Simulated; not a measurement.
Ir V, 73 electrons, occupied as [Xe] 4f14 5d5. Method: scalar-relativistic Kohn-Sham, exchange-only B88, spin-polarised, spherical densities, point nucleus; open shells are filled with parallel spins first (spin-orbit coupling, left out, can overturn this in heavy ions); computed with a radial shooting solver on a logarithmic mesh with Libxc functionals.

Unscreened Slater integrals over Kohn-Sham orbitals (hartree). They are taken over the spin-up orbitals.

| integral | value |
|---|---|
| F0(5d,5d) | 0.60724 |
| F2(5d,5d) | 0.32139 |
| F4(5d,5d) | 0.21482 |
| F0(5d,5p) | 0.68215 |
| F2(5d,5p) | 0.34353 |
| G1(5d,5p) | 0.41424 |
| G3(5d,5p) | 0.25776 |
| F0(5d,4f) | 0.77613 |
| F2(5d,4f) | 0.18749 |
| F4(5d,4f) | 0.088536 |
| G1(5d,4f) | 0.064732 |
| G3(5d,4f) | 0.060037 |
| G5(5d,4f) | 0.047779 |
| F0(5d,5s) | 0.70999 |
| G2(5d,5s) | 0.27241 |
| F0(5p,5p) | 0.80272 |
| F2(5p,5p) | 0.43442 |
| F0(5p,4f) | 0.98478 |
| F2(5p,4f) | 0.30991 |
| G2(5p,4f) | 0.12409 |
| G4(5p,4f) | 0.10340 |
| F0(5p,5s) | 0.85436 |
| G1(5p,5s) | 0.57138 |
| F0(4f,4f) | 1.7114 |
| F2(4f,4f) | 0.84159 |
| F4(4f,4f) | 0.53404 |
| F6(4f,4f) | 0.38597 |
| F0(4f,5s) | 1.1020 |
| G3(4f,5s) | 0.15880 |
| F0(5s,5s) | 0.92110 |

Derived for the open shells (J is the average intra-shell exchange parameter used in DFT+U). 5d: Racah B = F2/49 - 5 F4/441 = 0.004123 hartree, C = 35 F4/441 = 0.01705 hartree, C/B = 4.13, F4/F2 = 0.668, J = (F2 + F4)/14 = 0.03830 hartree.

Cost: the run behind this took 0.33 s (wall time) on one thread (processor not recorded).
